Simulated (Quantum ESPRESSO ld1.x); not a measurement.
Ionisation ladder of neptunium, from Np XLV to Np LXVI. Each ion is in the ground configuration listed by NIST, and IE = E(next ion) - E(this ion). Calculated with ld1.x of Quantum ESPRESSO 7.5: Dirac Kohn-Sham, LDA (Slater exchange, Perdew-Zunger correlation), spin-unpolarised, spherical densities, point nucleus; open shells are shared between the two j in proportion to 2j + 1.

species        configuration  E (hartree)  IE, Delta-SCF (eV)  -e(HOMO) (eV)   HOMO  <r> HOMO (bohr)  IE, NIST (eV)    kind  error (eV)
Np XLV         [Kr] 4d10 4f3    -27656.84              2144.3         2099.0  4f7/2            0.299           2140  theory        +4.3
Np XLVI        [Kr] 4d10 4f2    -27578.04              2221.2         2175.2  4f7/2            0.296           2230  theory        -8.8
Np XLVII       [Kr] 4d10 4f1    -27496.41              2299.0         2252.4  4f7/2            0.294           2310  theory       -11.0
Np XLVIII          [Kr] 4d10    -27411.92              2700.3         2640.3  4d5/2            0.316           2675  theory       +25.3
Np XLIX             [Kr] 4d9    -27312.69              2773.5         2712.9  4d5/2            0.315           2745  theory       +28.5
Np L                [Kr] 4d8    -27210.76              2847.3         2786.1  4d5/2            0.313           2817  theory       +30.3
Np LI               [Kr] 4d7    -27106.13              2921.7         2859.8  4d5/2            0.311           2894  theory       +27.7
Np LII              [Kr] 4d6    -26998.76              2996.7         2934.2  4d5/2            0.309           2969  theory       +27.7
Np LIII             [Kr] 4d5    -26888.63              3072.2         3009.1  4d5/2            0.307           3041  theory       +31.2
Np LIV              [Kr] 4d4    -26775.73              3148.3         3084.6  4d5/2            0.306           3181  theory       -32.7
Np LV               [Kr] 4d3    -26660.03              3225.0         3160.6  4d5/2            0.304           3255  theory       -30.0
Np LVI              [Kr] 4d2    -26541.52              3302.1         3237.2  4d5/2            0.302           3338  theory       -35.9
Np LVII             [Kr] 4d1    -26420.17              3379.8         3314.3  4d5/2            0.300           3413  theory       -33.2
Np LVIII                [Kr]    -26295.96              3834.5         3686.4  4p3/2            0.306           3718  theory      +116.5
Np LIX     [Ar] 3d10 4s2 4p5    -26155.04              3912.5         3763.2  4p3/2            0.305           3792  theory      +120.5
Np LX      [Ar] 3d10 4s2 4p4    -26011.26              3990.8         3840.2  4p3/2            0.303           3872  theory      +118.8
Np LXI     [Ar] 3d10 4s2 4p3    -25864.61              4069.2         3917.4  4p3/2            0.302           3947  theory      +122.2
Np LXII    [Ar] 3d10 4s2 4p2    -25715.06              4147.8         3994.8  4p3/2            0.301           4353  theory      -205.2
Np LXIII   [Ar] 3d10 4s2 4p1    -25562.64              4226.2         4072.2  4p3/2            0.299           4441  theory      -214.8
Np LXIV        [Ar] 3d10 4s2    -25407.33              4685.0         4644.6  4s1/2            0.280           4658  theory       +27.0
Np LXV         [Ar] 3d10 4s1    -25235.16              4764.4         4725.1  4s1/2            0.279           4744  theory       +20.4
Np LXVI            [Ar] 3d10    -25060.07              7691.9         7523.1  3d5/2            0.134           7610  theory       +81.9

Reference values: NIST Atomic Spectra Database (exp. = measured, semi-emp. = semi-empirical, theory = theoretical value adopted there). The ionisation energy per charge of the ion left behind rises most, in proportion, at Np LXVI ([Ar] 3d10), from 73.299 to 116.54 eV. Spin polarisation and multiplet splitting are left out, so open shells lie too high by an amount that depends on their filling. Sharing an open shell by 2j + 1 raises it above the true ground level by a part of the spin-orbit splitting, which enters the differences from NIST.

Beside tabulated values, note that spin-unpolarised runs miss the spin-polarisation part of the exchange energy of open shells.

Timing: 23 timed runs behind this took 0.7 to 1.6 s of wall time each (median 1.1 s), on one thread (processor not recorded).
